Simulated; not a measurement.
Two structures of C$_{2}$H$_{7}$BO, closed shell, reached by relaxing down either side of one saddle point (PBE0-D4/def2-TZVP). Energies are electronic, without zero-point energy. Program: an electronic-structure code. Basis: def2-TZVPP and def2-QZVPP. Cores are frozen in the correlated methods. Extrapolation: Hartree–Fock as exp(−7.88 √X), correlation as X^−2.97. First:

B1  (-0.139, -0.404, -0.348)
H2  (0.245, -0.259, -1.484)
O3  (0.167, 0.546, 0.558)
C4  (0.916, 1.693, 0.222)
H5  (1.191, 1.694, -0.837)
C6  (-0.973, -1.648, 0.091)
H7  (0.323, 2.583, 0.444)
H8  (1.823, 1.718, 0.831)
H9  (-0.420, -2.569, -0.123)
H10  (-1.891, -1.715, -0.503)
H11  (-1.241, -1.638, 1.149)
(Å)

Second:

B1  (-0.182, -0.182, 0.530)
H2  (0.112, 1.362, -2.597)
O3  (-0.648, 0.851, -0.175)
C4  (0.679, 1.064, 0.489)
H5  (0.561, 1.468, -3.185)
C6  (-0.599, -1.620, 0.898)
H7  (1.486, 1.193, -0.228)
H8  (0.640, 1.828, 1.261)
H9  (0.150, -2.331, 0.534)
H10  (-1.572, -1.894, 0.487)
H11  (-0.627, -1.740, 1.985)
(Å)

**Question.** Which bonds change from the first to the second?

**Answer.** C₂H₇BO ([CH3][BH][O][CH3]) → C₂H₅BO ([CH3][B]1[CH2][O]1) + H₂; bonds formed: B1–C4, H2–H5; bonds broken: B1–H2, C4–H5.

**Question.** Give the saddle point's structure and its height above each. (Judge from chemistry; the value comes from the calculation.)

**Answer.** The calculation gives: 65.38 kcal/mol above the first and 24.28 kcal/mol above the second (CCSD(T) at an estimated basis limit (MP2 extrapolated from triple and quadruple zeta, plus CCSD(T) − MP2 in triple zeta)).
```xyz
11
angstrom
B -0.2810 0.1235 -0.2751
H -0.2439 0.2018 -1.5970
O -0.7631 1.3538 0.2552
C 0.6291 1.2911 0.3493
H 0.6059 0.4349 -1.1676
C -0.4954 -1.3518 0.2198
H 1.1628 2.0839 -0.1755
H 1.0393 1.0354 1.3255
H 0.2123 -2.0503 -0.2352
H -1.5023 -1.7145 -0.0029
H -0.3639 -1.4080 1.3038
```

T1 diagnostic: at most 0.015.

Labels in which every atom is bracketed show which atoms are joined, not bond orders.

For scale, one of the runs: CCSD(T)/def2-TZVPP, 222 basis functions, launched by `dft run in.yaml --threads 4 --pin off --events-out ev --progress --plain --max-ram 9574MiB`. Hardware: 4 CPU threads of an Intel Xeon, shared host. Wall time 88 s; peak host memory 3.7 GiB.
